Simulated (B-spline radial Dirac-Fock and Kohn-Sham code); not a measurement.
**Characteristic X-ray lines: Db⁸⁷⁺**

System: Db⁸⁷⁺, 1s2 2s2 2p6 3s2 3p6 (predicted ground configuration).

Input of the calculation (task.json; shells as n, l, electrons):

```json
{"items": [{
  "Z": 105,
  "q": 87,
  "cfg": [[1, 0, 2], [2, 0, 2], [2, 1, 6], [3, 0, 2], [3, 1, 6]],
  "A": 268,
  "rrms": 5.9599,
  "do": ["binding"]
}]}
```

Run with: `python xray_run.py task.json out`

Method: ΔSCF Dirac-Fock with Breit, self-energy and vacuum polarisation, finite nucleus, configuration average. Computed with an atomic code on a B-spline grid. A line energy is the difference of two single-hole energies; the list is a selection of electric-dipole transitions between resolved j subshells. Electron correlation is not included.

```
       line  energy (keV)  wavelength (Å)
 Kβ1 (K-M3)       155.953        0.079501
 Kβ3 (K-M2)       153.905        0.080559
 Kα1 (K-L3)       137.638        0.090080
 Kα2 (K-L2)       130.044        0.095340
Lβ3 (L1-M3)        26.846         0.46183
Lβ4 (L1-M2)        24.798         0.49997
 Lη (L2-M1)        23.479         0.52807
 Lℓ (L3-M1)        15.885         0.78050
```
